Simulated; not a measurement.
Reactions of C₂H₉FN₂Si, SMILES `CN(C)[SiH](N)F`.

Gas-phase electronic energies from the program, PBE0-D4/def2-TZVP geometries. CCSD(T)/CBS adds triple-zeta CCSD(T) − MP2 to the extrapolated MP2 energy (def2 sets, frozen cores). This one scheme is used for every species. Double bonds are as drawn, so ΔE can hold a change between cis and trans. Functionals use def2-TZVPP. B3LYP here is the variant with VWN-RPA as its local correlation; programs differ in this. For Se outer-core shells are correlated without core-valence functions, which leaves a few kJ/mol of doubt a bond. Scalar relativity is left out up to krypton. Each species was taken in one conformer, which may not be the lowest.

```tsv
reaction	CCSD(T)/CBS(def2) (kJ/mol)
`CN(C)[SiH](N)F` → `CNC` + `N[Si]F`	?
`CN(C)[SiH](N)F` → `CN(C)[Si]F` + NH₃	?
`CN(C)[SiH](N)F` → `N[SiH2]F` + `C=NC`	185
`CN(C)[SiH](N)F` + `N=CO` → `N[SiH](F)/N=C/O` + `CNC`	?
`CN(C)[SiH](N)F` + H–F → `N[SiH](F)F` + `CNC`	-80
`CN(C)[SiH](N)F` + `N[SiH](N)Cl` → `N[Si@H](F)N[Si@@H](N)Cl` + `CNC`	-3
`CN(C)[SiH](N)F` + HCl → `N[SiH](F)Cl` + `CNC`	-31
`CN(C)[SiH](N)F` → `CN(C)N` + `F[SiH]`	496
`CN(C)[SiH](N)F` + `N=C[SeH]` → `C/N=C/[SeH]` + `CN[SiH](N)F`	-11
`CN(C)[SiH](N)F` + `F[CH2][ZnH]` → `C[CH](F)[ZnH]` + `CN[SiH](N)F`	-36
```

Question: Fill in the missing values. (An estimate is asked.)

Answer: Computed: `CN(C)[SiH](N)F` → `CNC` + `N[Si]F`: +210.2 kJ/mol; `CN(C)[SiH](N)F` → `CN(C)[Si]F` + NH₃: +196.9 kJ/mol; `CN(C)[SiH](N)F` + `N=CO` → `N[SiH](F)/N=C/O` + `CNC`: +7.5 kJ/mol.

Largest T1 diagnostic: 0.015, for `F[SiH]`.

Wall times of runs on species here (2 to 15 atoms): PBE0-D4/def2-TZVPP single point (22 runs), 0.15 to 8.1 s each on 2 to 4 threads, plus one NVIDIA H100 GPU for 2 of the runs; PBE0-D4/def2-TZVP vibrational analysis (16 runs), 1.2 s to 2.4 min each on 2 to 4 threads. They ran on various AMD EPYC, Arm Neoverse and Intel Xeon processors (where recorded). Some hosts and some GPUs were shared, and the program was a development build.
